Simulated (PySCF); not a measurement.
# Calculated NMR parameters of C=C/C=C/c1ccccn1

```
Formula                               : C9H9N
SMILES                                : C=C/C=C/c1ccccn1
InChI                                 : InChI=1S/C9H9N/c1-2-3-6-9-7-4-5-8-10-9/h2-8H,1H2/b6-3+
Point group of the computed structure : Cs
Degrees of unsaturation               : 6
Carbon signals                        : 9
Proton signals                        : 9
```

Atom-mapped SMILES (the numbers label the heavy atoms): `[CH2:1]=[CH:2]/[CH:3]=[CH:4]/[c:5]1[cH:6][cH:7][cH:8][cH:9][n:10]1`; H(Xn) means a hydrogen on atom n. Ha(C1) is cis to C3; Hb(C1) is trans to C3.

- geometry: PBE0-D3(BJ)/def2-SVP
- σ from GIAO-PBE0/pcSseg-1
- run in PySCF 2.14.0 with density-fitted response routines
- relativity neglected, isolated molecule, one computed conformer

Chemical shifts δ = σref − σ; ¹H (σ = 31.27 ppm) and ¹³C (σ = 184.41 ppm) vs TMS; NH3 for ¹⁵N (σ = 265.67 ppm), all at this level.

```tsv
carbon	δC, type	δH (multiplicity)	HMBC from (2–3 bonds)	span of the C tensor (ppm)
C1	129.9, CH2	Ha(C1) 5.82 (m); Hb(C1) 5.65 (m)	H(C3), H(C2)	212
C2	145.0, CH	6.67 (m)	H(C3), H(C4), Ha(C1), Hb(C1)	225
C3	143.2, CH	8.16 (m)	H(C2), H(C4), Ha(C1), Hb(C1)	214
C4	138.0, CH	6.40 (d)	H(C3), H(C6), H(C2)	173
C5	159.9, C	–	H(C9), H(C3), H(C7), H(C6), H(C4)	222
C6	128.3, CH	6.99 (d)	H(C7), H(C8), H(C4)	210
C7	141.8, CH	7.63 (m)	H(C9), H(C6), H(C8)	250
C8	126.3, CH	6.98 (m)	H(C9), H(C7), H(C6)	226
C9	155.4, CH	8.70 (d)	H(C7), H(C8)	224
```

Other nuclei:
```json
{"atoms": "N10", "nucleus": "¹⁵N", "environment": "pyridine-type ring nitrogen", "δ (ppm)": "344.6", "σ (ppm)": "-79.0"}
```

- Carbon types of the structure: 1 × C, 7 × CH, 1 × CH2, which accounts for all hydrogens.
- δC 159.9: substituted aromatic carbon next to a ring nitrogen.
- δC 155.4: aromatic CH next to a ring nitrogen; the adjacent pyridine-type nitrogen withdraws density from it.
- δC 145.0, 143.2, 138.0: alkene CH; the olefinic region.
- δC 129.9: terminal =CH2 carbon; as expected for a trigonal carbon in a double bond.
- δH 8.70: hydrogen on an aromatic CH next to a ring nitrogen; ring current plus the neighbouring ring nitrogen.

Shifts are as computed. Against solution values, carbons near 30 ppm lie about +2 ppm off and those near 130 ppm about +5 ppm. Of 1211 compounds with measured shifts, 218 miss one by over three times the rms of a fit or turn the order of signals round; such compounds aren't used in these exercises. Experimental scales use liquid or dissolved standards, which lie at an offset from isolated NH3 (liquid NH3: subtract about 20 ppm). Unscaled 15N shifts of sp2 nitrogen come out 20 to 40 ppm too high even then. Multiplicities follow the n + 1 count of equivalent neighbours, as no J values were calculated; m marks all less simple cases, F and P coupling included.

Time and hardware: the PBE0/pcSseg-1 NMR shielding run behind this (19 atoms in its input) took 36 s (wall time) on one thread (processor not recorded).
